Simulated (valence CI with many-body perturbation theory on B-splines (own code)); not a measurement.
## Level structure of Np XII

Calculated by configuration interaction combined with many-body perturbation theory (CI+MBPT): four valence electrons over a frozen Dirac-Fock core [Xe] 4f14 5d10, radial functions for each j: 7 s, 7 p, 7 d, 7 f, 4 g, 2 h, with the one-electron correlation potential Σ1 (screened to all orders), the two-electron term Σ2, the three-electron term Σ3, Breit, model QED; selected single and double excitations, second order for the rest, scaled by the run's own slope (own B-spline code, finite nucleus).

No measured levels were compared; by estimate levels hold to about 250 cm⁻¹ or 0.2 % of their energy and the worst to 1 %, as in measured heavy ions of charge 2 to 7; those with d or f electrons hold less well. Among the levels kept, up to 430 cm⁻¹ of a level comes from second order outside the variational space, and about a tenth of that is noise between levels of different J, which matters for small intervals.

Levels 91 to 135 of 236, with energies above the lowest level, (6s^2 6p1/2^2) J=0. "Leading %" is the weight of the configuration and term that name the level; weights of strongly mixed levels are sums over their largest components and can fall short, so below about 35 % the name and the second component can differ from the true leading terms, or belong to a minority configuration. In the jj column 3d3/2^4 stands for four electrons in 3d with j = 3/2.

| No. | Configuration | Term | J | E (eV) | Leading % | Leading jj | Second component |
| --- | --- | --- | --- | --- | --- | --- | --- |
| 91 | 5f6s6p² | ³D° | 3 | 55.613 | 24 | 5f7/2 6s 6p1/2 6p3/2 (54 %) | 14 % 5f6s6p² ³G° |
| 92 | 6s6p³ | ³D° | 1 | 55.669 | 16 | 6s 6p1/2 6p3/2^2 (33 %) | 14 % 6s6p³ ³S° |
| 93 | 6s6p³ | ¹D° | 2 | 55.753 | 19 | 5f5/2 5f7/2 6s 6p1/2 (26 %) | 10 % 5f6s6p² ³F° |
| 94 | 5f6s6p² | ³H° | 4 | 55.797 | 18 | 5f7/2 6s 6p1/2 6p3/2 (40 %) | 12 % 5f6s6p² ³G° |
| 95 | 5f²6s6p | ³K° | 6 | 55.959 | 42 | 5f5/2 5f7/2 6s 6p1/2 (83 %) | 35 % 5f²6s6p ³I° |
| 96 | 5f6s6p² | ¹H° | 5 | 56.069 | 24 | 5f7/2 6s 6p1/2 6p3/2 (62 %) | 20 % 5f6s6p² ³G° |
| 97 | 5f6s6p² | ³F° | 2 | 56.098 | 17 | 5f5/2 5f7/2 6s 6p1/2 (28 %) | 15 % 5f²6s6p ⁵D° |
| 98 | 5f²6s6p | ³G° | 3 | 56.111 | 23 | 5f5/2 5f7/2 6s 6p1/2 (36 %) | 10 % 5f6s6p² ³G° |
| 99 | 5f²6s6p | ⁵P° | 1 | 56.157 | 30 | 5f5/2^2 6s 6p1/2 (39 %) | 27 % 5f²6s6p ³S° |
| 100 | 5f6s6p² | ³G° | 4 | 56.239 | 23 | 5f7/2 6s 6p1/2 6p3/2 (49 %) | 18 % 5f²6s6p ³F° |
| 101 | 5f²6s6p | ³H° | 4 | 56.413 | 23 | 5f5/2 5f7/2 6s 6p1/2 (45 %) | 23 % 5f²6s6p ¹G° |
| 102 | 5f²6s6p | ⁵D° | 3 | 56.542 | 17 | 5f5/2 5f7/2 6s 6p1/2 (68 %) | 13 % 5f²6s6p ³D° |
| 103 | 5f6s6p² | ³F° | 4 | 56.693 | 19 | 5f7/2 6s 6p1/2 6p3/2 (50 %) | 10 % 5f²6s6p ³F° |
| 104 | 5f6s6p² | ³D° | 1 | 56.786 | 33 | 5f5/2 6s 6p1/2 6p3/2 (57 %) | 22 % 5f6s6p² ¹P° |
| 105 | 5f²6s6p | ⁵S° | 2 | 56.786 | 14 | 5f5/2 5f7/2 6s 6p1/2 (33 %) | 9 % 5f²6s6p ⁵P° |
| 106 | 5f²6s6p | ³H° | 5 | 56.996 | 30 | 5f7/2^2 6s 6p1/2 (74 %) | 15 % 5f²6s6p ³G° |
| 107 | 5f²6s6p | ³H° | 6 | 57.080 | 35 | 5f5/2 5f7/2 6s 6p1/2 (50 %) | 24 % 5f²6s6p ³I° |
| 108 | 5f²6s6p | ⁵S° | 2 | 57.133 | 13 | 5f5/2 5f7/2 6s 6p1/2 (36 %) | 12 % 5f²6s6p ³F° |
| 109 | 5f²6s6p | ³G° | 3 | 57.205 | 17 | 5f5/2 5f7/2 6s 6p1/2 (42 %) | 12 % 5f²6s6p ⁵D° |
| 110 | 5f²6s6p | ³G° | 5 | 57.268 | 39 | 5f7/2^2 6s 6p1/2 (47 %) | 20 % 5f²6s6p ³H° |
| 111 | 5f6s6p² | ³F° | 3 | 57.277 | 18 | 5f7/2 6s 6p1/2 6p3/2 (40 %) | 13 % 5f²6s6p ³G° |
| 112 | 5f²6s6p | ³I° | 7 | 57.437 | 39 | 5f5/2 5f7/2 6s 6p1/2 (55 %) | 36 % 5f²6s6p ³K° |
| 113 | 5f²6s6p | ³F° | 2 | 57.466 | 25 | 5f5/2 5f7/2 6s 6p1/2 (54 %) | 16 % 5f²6s6p ⁵D° |
| 114 | 5f²6s6p | ³P° | 0 | 57.806 | 48 | 5f5/2 5f7/2 6s 6p1/2 (79 %) | 43 % 5f²6s6p ¹S° |
| 115 | 5f²6s6p | ³I° | 5 | 57.817 | 40 | 5f5/2 5f7/2 6s 6p1/2 (46 %) | 20 % 5f²6s6p ³H° |
| 116 | 5f²6s6p | ³D° | 1 | 57.921 | 48 | 5f5/2 5f7/2 6s 6p1/2 (40 %) | 8 % 5f²6s6p ¹P° |
| 117 | 5f²6s6p | ³G° | 4 | 58.036 | 25 | 5f7/2^2 6s 6p1/2 (62 %) | 16 % 5f²6s6p ¹G° |
| 118 | 5f²6s6p | ³D° | 3 | 58.088 | 34 | 5f7/2^2 6s 6p1/2 (56 %) | 18 % 5f²6s6p ³F° |
| 119 | 5f²6s6p | ³H° | 6 | 58.283 | 32 | 5f7/2^2 6s 6p1/2 (50 %) | 28 % 5f²6s6p ³K° |
| 120 | 5f6s6p² | ³P° | 2 | 58.415 | 16 | 5f7/2 6s 6p1/2 6p3/2 (36 %) | 14 % 5f²6s6p ³P° |
| 121 | 5f²6s6p | ³D° | 1 | 58.996 | 50 | 5f5/2 5f7/2 6s 6p1/2 (59 %) | 12 % 5f²6s6p ¹P° |
| 122 | 5f²6s6p | ³F° | 3 | 59.149 | 22 | 5f7/2^2 6s 6p1/2 (57 %) | 9 % 5f²6s6p ³D° |
| 123 | 5f²6s6p | ³D° | 2 | 59.635 | 31 | 5f7/2^2 6s 6p1/2 (53 %) | 17 % 5f²6s6p ¹D° |
| 124 | 5f²6s6p | ³P° | 1 | 59.794 | 35 | 5f7/2^2 6s 6p1/2 (64 %) | 27 % 5f²6s6p ³S° |
| 125 | 5f²6s6p | ³P° | 0 | 60.894 | 82 | 5f7/2^2 6s 6p1/2 (70 %) | 6 % 6s6p³ ³P° |
| 126 | 5f²6s6p | ³P° | 1 | 62.431 | 58 | 5f7/2^2 6s 6p1/2 (66 %) | 15 % 5f²6s6p ¹P° |
| 127 | 6s²6p6d | ³D° | 2 | 64.166 | 38 | 6s^2 6p3/2 6d3/2 (72 %) | 20 % 6s²6p6d ¹D° |
| 128 | 6s²6p6d | ³F° | 3 | 64.215 | 24 | 6s^2 6p3/2 6d3/2 (50 %) | 19 % 5f6s²6d ¹F° |
| 129 | 5f6s²6d | ³H° | 4 | 64.362 | 58 | 5f5/2 6s^2 6d3/2 (82 %) | 24 % 5f6s²6d ¹G° |
| 130 | 5f6s²6d | ³F° | 2 | 64.457 | 56 | 5f5/2 6s^2 6d3/2 (80 %) | 22 % 5f6s²6d ¹D° |
| 131 | 6s²6p6d | ³P° | 1 | 64.613 | 39 | 6s^2 6p3/2 6d3/2 (71 %) | 27 % 6s²6p6d ³D° |
| 132 | 5f6s²6d | ³G° | 3 | 64.638 | 62 | 5f5/2 6s^2 6d3/2 (51 %) | 6 % 6s²6p6d ³D° |
| 133 | 6s²6p6d | ³P° | 0 | 64.913 | 71 | 6s^2 6p3/2 6d3/2 (71 %) | 13 % 5f6s6p² ⁵D° |
| 134 | 6s²6p6d | ¹D° | 2 | 64.924 | 25 | 6s^2 6p3/2 6d5/2 (55 %) | 25 % 6s²6p6d ³P° |
| 135 | 5f6s²6d | ³F° | 3 | 64.992 | 36 | 5f5/2 6s 6p3/2^2 (52 %) | 17 % 5f6s6p² ⁵F° |

Where two levels of one J and parity lie close, their mixing, g and order are uncertain.

Timing: the run behind this needed 12 min (wall time) on one thread of Intel Xeon at 2.3 GHz. The host was shared with other jobs, which can slow a run.
